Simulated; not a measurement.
All-electron atom: neutral tennessine in [Rn] 5f14 6d10 7s2 7p4 7d1 (a chosen configuration; the ground configuration is not known). Calculated with a radial shooting solver on a logarithmic mesh with Libxc functionals: non-relativistic Kohn-Sham, r2SCAN, spin-polarised, spherical densities, point nucleus; open shells are filled with parallel spins first (spin-orbit coupling, left out, can overturn this in heavy ions); meta-GGA in the generalised Kohn-Sham scheme; relativity is left out, which matters for an element this heavy.

Local quantities along the radius. ELF = 1/(1 + alpha^2) is the electron localisation function; alpha = (tau - tau_W)/tau_unif compares the Pauli kinetic energy density with that of the uniform gas (summed over spins).

r (bohr),ELF,alpha
0.0007229,0.999,0.02660
0.0008552,0.999,0.02773
0.00102,0.999,0.02920
0.001206,0.999,0.03097
0.001438,0.999,0.03332
0.001702,0.999,0.03621
0.002029,0.998,0.04016
0.0024,0.998,0.04517
0.002862,0.997,0.05229
0.003386,0.996,0.06173
0.004037,0.994,0.07586
0.004776,0.991,0.09574
0.005695,0.984,0.1276
0.006736,0.970,0.1756
0.008033,0.938,0.2579
0.009502,0.869,0.3883
0.01133,0.728,0.6106
0.0134,0.542,0.9187
0.01598,0.386,1.261
0.01891,0.339,1.395
0.02255,0.404,1.215
0.02667,0.539,0.9243
0.0318,0.662,0.7140
0.03762,0.696,0.6615
0.04486,0.626,0.7727
0.05307,0.488,1.025
0.06328,0.398,1.230
0.07485,0.457,1.090
0.08926,0.598,0.8201
0.1056,0.646,0.7396
0.1259,0.530,0.9410
0.1489,0.383,1.270
0.1776,0.448,1.109
0.2101,0.641,0.7481
0.2505,0.696,0.6608
0.2963,0.487,1.027
0.3534,0.245,1.754
0.418,0.457,1.090
0.4985,0.708,0.6426
0.5897,0.659,0.7190
0.7031,0.416,1.185
0.8318,0.334,1.413
0.9918,0.556,0.8942
1.173,0.688,0.6742
1.399,0.583,0.8463
1.655,0.354,1.349
1.973,0.286,1.578
2.334,0.481,1.039
2.784,0.693,0.6651
3.293,0.687,0.6745
3.927,0.466,1.070
4.645,0.176,2.166
5.539,0.058,4.019
6.552,0.039,4.971
7.813,0.034,5.297
9.242,0.026,6.099
11.02,0.015,8.124
13.04,0.007,12.29
15.55,0.002,22.41
18.39,0.000,47.61
21.93,0.000,129.0

On this mesh the ELF has minima near r = 0.019, 0.063, 0.15, 0.35, 0.83, 2.0 bohr, which separate the shells, and maxima near 0.038 (0.70), 0.11 (0.65), 0.25 (0.70), 0.50 (0.71), 1.2 (0.69), 2.8 (0.69).

Self-consistent cycle (total energy in hartree, residual of the potential): 1: -45402.55708, 1e+01; 2: -45405.47767, 6e+00; 3: -45406.11265, 1e+00; 4: -45406.11918, 7e-02; 5: -45406.11986, 5e-03; 6: -45406.11987, 1e-03; 7: -45406.11987, 2e-04; 8: -45406.11987, 5e-05; 9: -45406.11987, 3e-05; 10: -45406.11987, 1e-05.

Run time: the run behind this took 0.39 s of wall time on one thread of Arm Neoverse N1. The host was shared with other jobs, which can slow a run.
